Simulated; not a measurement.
Reaction (formal exchange of groups at the Si–C bond): `C[SiH](N)[CH2][AlH2]` + `BF` → `C[SiH](N)BF` + `[CH3][AlH2]`

Gas-phase electronic energies from the program, PBE0-D4/def2-TZVP geometries. CCSD(T)/CBS is the MP2 limit (def2-TZVPP, def2-QZVPP) plus CCSD(T) − MP2 in def2-TZVPP, frozen cores. This one scheme is used for every species. One conformer a species, not always the lowest.

`C[SiH](N)[CH2][AlH2]`:

Z-matrix (Å, degrees):
```
C
Si 1 1.872
H 1 1.093 2 111.4
H 1 1.092 2 111.2 3 -121.0
H 1 1.097 2 111.2 3 120.0
N 2 1.724 1 108.7 3 -177.0
C 2 1.873 1 108.2 3 -52.6
H 2 1.491 1 110.2 3 68.3
H 6 1.008 2 120.8 1 62.6
H 6 1.007 2 119.5 1 -153.5
Al 7 1.942 2 111.7 1 -50.6
H 7 1.097 2 107.2 1 -171.2
H 7 1.096 2 109.9 1 71.7
H 11 1.593 7 119.4 2 -60.5
H 11 1.589 7 121.7 2 117.1
```

`BF`:

```xyz
4

B    -0.046    0.016   -0.008
F     1.182   -0.408    0.206
H    -0.711    0.309    0.944
H    -0.424    0.083   -1.142
```

`C[SiH](N)BF`:

Z-matrix (Å, degrees):
```
C
Si 1 1.880
H 1 1.093 2 110.7
H 1 1.094 2 110.5 3 119.4
H 1 1.093 2 111.6 3 -120.3
N 2 1.724 1 116.0 3 59.4
B 2 2.037 1 110.0 3 -179.8
H 2 1.494 1 106.8 3 -60.2
H 6 1.007 2 121.7 1 -64.7
H 6 1.007 2 120.4 1 83.9
F 7 1.326 2 119.7 1 63.2
H 7 1.207 2 125.0 1 -115.8
```

`[CH3][AlH2]`:

Cartesian coordinates in Å:
```
C -0.292 -0.650 0.542
Al 0.360 0.744 -0.656
H 0.517 -1.172 1.059
H -0.922 -0.199 1.319
H -0.910 -1.389 0.028
H 1.733 1.490 -0.361
H -0.487 1.176 -1.931
```

```json
{"species": "`C[SiH](N)[CH2][AlH2]`", "HF/def2-QZVPP energy (Eh)": "-666.99626"}
{"species": "`BF`", "HF/def2-QZVPP energy (Eh)": "-125.38579"}
{"species": "`C[SiH](N)BF`", "HF/def2-QZVPP energy (Eh)": "-509.65015"}
{"species": "`[CH3][AlH2]`", "HF/def2-QZVPP energy (Eh)": "-282.71430"}
```

Question: Work out ΔE.

Answer: ΔE = (-509.65015) + (-282.71430) − (-666.99626) − (-125.38579) = 0.01760 Eh = +46.2 kJ/mol. CCSD(T)/CBS gives +51.0 kJ/mol.

Largest T1 diagnostic among the species: 0.013.

In def2-TZVPP, CCSD(T) changes the Hartree–Fock value by +4.9 kJ/mol (the triples alone add +1.5 kJ/mol) and MP2 changes it by +13.6 kJ/mol. The D4 term adds +10.1 kJ/mol with B3LYP and +5.7 kJ/mol with PBE0; it sums over pairs of atoms, weighted by their polarisabilities, and B3LYP, whose exchange is more repulsive, gets the larger term.

B3LYP here is the variant with VWN-RPA as its local correlation; programs differ in this.

Wall-clock times of runs on species here (4 to 15 atoms): PBE0-D4/def2-TZVPP single point (4 runs), 0.3 to 4.5 s each on 2 to 4 threads; PBE0-D4/def2-TZVP relaxation (4 runs), 1.9 to 83 s each on 2 to 4 threads; MP2/def2-QZVPP single point (2 runs), 23 to 49 s each on 4 threads; PBE0-D4/def2-TZVP vibrational analysis (3 runs), 2.1 s to 5 min each on 2 to 4 threads; CCSD(T)/def2-TZVPP single point (4 runs), 0.8 s to 19 min each on 2 to 4 threads; CCSD(T)/def2-QZVPP single point (2 runs), 4.8 s to 6.2 min each on 2 threads. They ran on Arm Neoverse V1 or Arm Neoverse V2 (where recorded). Some hosts were shared with other jobs. The program was a development build.
